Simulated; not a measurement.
**Molecular dynamics of C$_{3}$H$_{6}$LiO, charge +1**

Input:

```yaml
crystal:
  periodic: [false, false, false]
  atoms:
    - { symbol: Li, position_ang: [0.026907, -0.287791, -3.192841] }
    - { symbol: C, position_ang: [0.537451, -0.170614, 1.51427] }
    - { symbol: C, position_ang: [-0.558632, 0.356805, 0.550032] }
    - { symbol: C, position_ang: [-0.24479, 0.049371, -1.021041] }
    - { symbol: O, position_ang: [-1.598168, 0.96197, 0.855153] }
    - { symbol: H, position_ang: [0.662552, -1.259438, 1.387965] }
    - { symbol: H, position_ang: [1.499988, 0.323504, 1.296795] }
    - { symbol: H, position_ang: [0.240345, 0.047677, 2.552058] }
    - { symbol: H, position_ang: [-0.197646, -1.060156, -1.117276] }
    - { symbol: H, position_ang: [-1.099354, 0.501017, -1.578744] }
    - { symbol: H, position_ang: [0.731447, 0.537656, -1.246271] }
total_charge: 1
basis:
  gaussian: { orbitals: STO-3G }
hamiltonian:
  xc: b3lyp
md:
  timestep: 0.5
  n_steps: 500
  ensemble: nve
  temperature: 300.0
  initial_velocities: maxwell_boltzmann
  seed: 337408
scf:
  lower_state_search: "off"
```

Command:

```bash
$ dft run input.yaml --threads 1 --pin off --max-ram 2048MiB --backend cpu --events-out ev --progress --plain --runs-dir out
```

It starts from a relaxed structure.

Output, in part (step lines, the closing report, with atoms numbered from 0):

```
md step     0: t =     0.00 fs  T =   300.0 K  F+E_penalty+E_count = -5384.86325468 eV  E_kin = 0.349002 eV  conserved = -5384.51425268 eV  (15 SCF iters)
md step     1: t =     0.50 fs  T =   292.3 K  F+E_penalty+E_count = -5384.85423134 eV  E_kin = 0.340059 eV  conserved = -5384.51417192 eV  (19 SCF iters)
md step     2: t =     1.00 fs  T =   270.7 K  F+E_penalty+E_count = -5384.82863523 eV  E_kin = 0.314911 eV  conserved = -5384.51372466 eV  (19 SCF iters)
md step     3: t =     1.50 fs  T =   241.3 K  F+E_penalty+E_count = -5384.79376693 eV  E_kin = 0.280721 eV  conserved = -5384.51304635 eV  (20 SCF iters)
md step     4: t =     2.00 fs  T =   213.1 K  F+E_penalty+E_count = -5384.76030049 eV  E_kin = 0.247869 eV  conserved = -5384.51243125 eV  (20 SCF iters)
md step     5: t =     2.50 fs  T =   193.9 K  F+E_penalty+E_count = -5384.73777173 eV  E_kin = 0.225589 eV  conserved = -5384.51218282 eV  (20 SCF iters)
md step     6: t =     3.00 fs  T =   187.1 K  F+E_penalty+E_count = -5384.73004115 eV  E_kin = 0.217632 eV  conserved = -5384.51240947 eV  (20 SCF iters)
md step     7: t =     3.50 fs  T =   189.7 K  F+E_penalty+E_count = -5384.73367932 eV  E_kin = 0.220731 eV  conserved = -5384.51294869 eV  (19 SCF iters)
[... lines left out ...]
md step   497: t =   248.50 fs  T =   188.8 K  F+E_penalty+E_count = -5384.73298179 eV  E_kin = 0.219601 eV  conserved = -5384.51338086 eV  (19 SCF iters)
md step   498: t =   249.00 fs  T =   194.7 K  F+E_penalty+E_count = -5384.74017499 eV  E_kin = 0.226496 eV  conserved = -5384.51367855 eV  (19 SCF iters)
md step   499: t =   249.50 fs  T =   192.5 K  F+E_penalty+E_count = -5384.73778260 eV  E_kin = 0.223971 eV  conserved = -5384.51381201 eV  (19 SCF iters)
md step   500: t =   250.00 fs  T =   180.8 K  F+E_penalty+E_count = -5384.72407256 eV  E_kin = 0.210385 eV  conserved = -5384.51368758 eV  (19 SCF iters)
Total energy: -5384.72433403 eV, -197.8849693785 hartree
Atom 0 at     0.256248    -0.114625    -3.188564 Å, force     0.024918    -0.030404    -0.134165 eV/Å
Atom 1 at     0.568303    -0.131875     1.465507 Å, force    -0.137490     0.128589     0.447705 eV/Å
Atom 2 at    -0.604450     0.316548     0.561977 Å, force    -0.823820     0.496252    -0.566674 eV/Å
Atom 3 at    -0.234848     0.152864    -1.074240 Å, force     0.181090     0.475816     0.510872 eV/Å
Atom 4 at    -1.709419     0.771826     0.948203 Å, force     1.271367    -0.568539    -0.804545 eV/Å
Atom 5 at     1.306715     0.678816     1.537092 Å, force     0.087421     0.285156     0.002476 eV/Å
Atom 6 at     0.155579    -0.312334     2.476354 Å, force     0.217848    -0.126421    -0.155363 eV/Å
Atom 7 at     1.098808    -1.013532     1.084340 Å, force    -0.177507    -0.254669    -0.063295 eV/Å
Atom 8 at    -0.046329    -0.928016    -1.216931 Å, force     0.278900    -0.349392     0.092129 eV/Å
Atom 9 at    -1.083049     0.470989    -1.699211 Å, force    -0.838016     0.267984     0.124386 eV/Å
Atom 10 at     0.652274     0.804971    -1.320859 Å, force    -0.084711    -0.324372     0.546473 eV/Å
Dipole moment:     0.783704    -0.370087    -2.570020 e Å
```

The steps, from the saved trajectory:

```csv
time (fs),T (K),potential energy less start (eV),conserved less start (meV/atom)
0.0,300,0.000,0.00
8.0,111,0.222,0.18
16.0,181,0.140,0.07
24.0,162,0.162,0.14
32.0,180,0.140,0.07
40.0,155,0.170,0.12
48.0,131,0.198,0.12
56.0,115,0.216,0.09
64.0,205,0.112,0.11
72.0,126,0.203,0.11
80.0,117,0.214,0.10
88.0,167,0.155,0.10
96.0,167,0.156,0.10
104.0,152,0.173,0.13
112.0,175,0.146,0.06
120.0,140,0.188,0.13
128.0,214,0.101,0.10
136.0,177,0.145,0.10
144.0,129,0.201,0.13
152.0,215,0.100,0.08
160.0,138,0.190,0.16
168.0,194,0.124,0.03
176.0,114,0.218,0.17
184.0,172,0.149,0.05
192.0,151,0.175,0.13
200.0,160,0.164,0.09
208.0,97,0.237,0.11
216.0,141,0.186,0.12
224.0,166,0.157,0.11
232.0,163,0.161,0.10
240.0,123,0.206,0.10
248.0,178,0.143,0.11
```

The run went to its last step. The conserved energy stayed within 0.2 meV per atom of its start (net change 0.051 meV per atom), so the integration is sound. The temperature averaged 0.53 of the 300 K drawn at the start: a run that starts near a minimum puts about half its kinetic energy into the potential. A run of 0.25 ps of so small a system gives no equilibrium averages. Limits of this set-up: minimal basis, the dipole of an ion depends on the origin.

The same pairs are bonded in the first frame and the last. Pairs count as bonded within 1.25 times the sum of covalent radii (0.12 Å more for H–H).

Last frame:

```xyz
11
Properties=species:S:1:pos:R:3
Li 0.256 -0.115 -3.189
C 0.568 -0.132 1.466
C -0.604 0.317 0.562
C -0.235 0.153 -1.074
O -1.709 0.772 0.948
H 1.307 0.679 1.537
H 0.156 -0.312 2.476
H 1.099 -1.014 1.084
H -0.046 -0.928 -1.217
H -1.083 0.471 -1.699
H 0.652 0.805 -1.321
```

The run took 19 min on 1 thread of Intel(R) Xeon(R) Processor @ 2.70GHz (shared host), peak memory 0.094 GiB.
